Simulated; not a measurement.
The numbers below are computed, except where a source is named.
Q: All-electron atom: neutral thorium in [Rn] 6d2 7s2. Code: a radial shooting solver on a logarithmic mesh with Libxc functionals. Model: scalar-relativistic Kohn-Sham, PBEsol, spin-polarised, spherical densities, point nucleus; open shells are filled with parallel spins first (spin-orbit coupling, left out, can overturn this in heavy ions); hard spherical wall at 1.5 bohr. Some entries of the table are withheld. Estimate them.

orbital,occ.,eigenvalue (Ry),<r> (bohr)
1s up,1,-8066.603,0.01409
1s down,1,-8066.602,0.01409
2s up,1,-1480.379,0.05921
2s down,1,-1480.330,0.05921
2p up,3,-1235.139,0.05490
2p down,3,-1235.097,0.05490
3s up,1,-357.8861,0.1529
3s down,1,-357.8624,0.1529
3p up,3,-289.5050,0.1568
3p down,3,-289.4795,0.1567
3d up,5,-228.1777,0.1425
3d down,5,-228.1401,0.1425
4s up,1,-77.85620,0.3336
4s down,1,-77.81499,0.3336
4p up,3,-55.68401,0.3598
4p down,3,-55.64352,0.3598
4d up,5,-32.69323,0.3766
4d down,5,-32.64561,0.3765
4f up,7,-8.02518,0.3842
4f down,7,-7.97497,0.3840
5s up,1,-7.51465,0.7214
5s down,1,-7.43059,0.7217
5p up,3,-1.16490,0.7928
5p down,3,-1.09024,0.7930
5d up,5,6.20897,0.8582
5d down,5,6.27947,0.8581
6s up,1,15.31854,0.9410
6s down,1,15.43616,0.9398
6p up,3,20.82489,0.9226
6p down,3,20.95930,0.9219
6d up,2,27.87216,0.8912
6d down,0,28.01266,0.8911
7s up,1,48.39372,0.8903
7s down,1,48.47406,0.8909
7p up,0,55.13934,(1)
7p down,0,55.21680,(2)
7d up,0,62.27098,0.8565
7d down,0,62.34781,0.8566

A: 
(1) 7p up <r> (bohr): 0.8780
(2) 7p down <r> (bohr): 0.8783

The run behind this took 0.36 s (wall time) on one thread (processor not recorded).
